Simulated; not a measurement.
The numbers below are computed, except where a source is named.
Fl I, 114 electrons, occupied as [Rn] 5f14 6d10 7s2 7p2 (a chosen configuration; the ground configuration is not known). Level of theory: Dirac Kohn-Sham, XLYP, spin-unpolarised, spherical densities, point nucleus; open shells fill j = l - 1/2 first (a radial shooting solver on a logarithmic mesh with Libxc functionals).

X-ray form factor f0, the Fourier transform of the density (f0(0) = 114):

sin(theta)/lambda (1/angstrom),f0 (electrons)
0.05,112.505
0.1,108.584
0.15,103.362
0.2,97.754
0.25,92.270
0.3,87.131
0.4,78.055
0.5,70.399
0.6,63.873
0.8,53.438
1,45.700
1.25,38.706
1.5,33.558
2,25.780

The run behind this took 0.38 s (wall time) on one thread (processor not recorded).
